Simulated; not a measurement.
All-electron atom: the zinc ion Zn+ in [Ar] 3d10 4s1 (the NIST ground configuration).

All-electron calculation, scalar-relativistic Kohn-Sham, revPBE, spin-polarised, spherical densities, point nucleus; open shells are filled with parallel spins first. Program: a radial shooting solver on a logarithmic mesh with Libxc functionals.

Energy parts (hartree):
part                       energy
total                 -1795.82435
kinetic                1824.44373
electron-nucleus      -4317.25188
Hartree                 768.46374
exchange-correlation    -71.47993

Orbitals (lengths in bohr, moments of r in powers of bohr; r(max) is where P^2 peaks):
orbital,occ.,eigenvalue (hartree),<1/r>,r(max)
1s up,1,-350.4446,30.23,0.03291
1s down,1,-350.4430,30.23,0.03291
2s down,1,-42.91817,6.588,0.1892
2s up,1,-42.91768,6.588,0.1892
2p down,3,-37.24013,6.462,0.1521
2p up,3,-37.24012,6.462,0.1521
3s up,1,-5.10319,2.087,0.5882
3s down,1,-5.10296,2.088,0.5882
3p up,3,-3.41784,1.932,0.5926
3p down,3,-3.41675,1.933,0.5926
3d up,5,-0.72494,1.512,0.5676
3d down,5,-0.71692,1.526,0.5667
4s up,1,-0.53024,0.5412,1.992
4s down,0,-0.48471,0.5379,1.988

The highest occupied level is 4s up at -14.429 eV. Spin moment in Bohr magnetons: 1. The density falls to 0.001 e/bohr^3 at r = 3.62 bohr. For comparison, the ionisation energy in NIST's Atomic Spectra Database is 17.964 eV (measured). In exact Kohn-Sham theory the highest level is minus the ionisation energy, but local and semilocal functionals leave it too shallow, through self-interaction and a potential that decays too fast; potentials with the right tail come closer.

Run time: the run behind this took 0.18 s of wall time on one thread (processor not recorded).
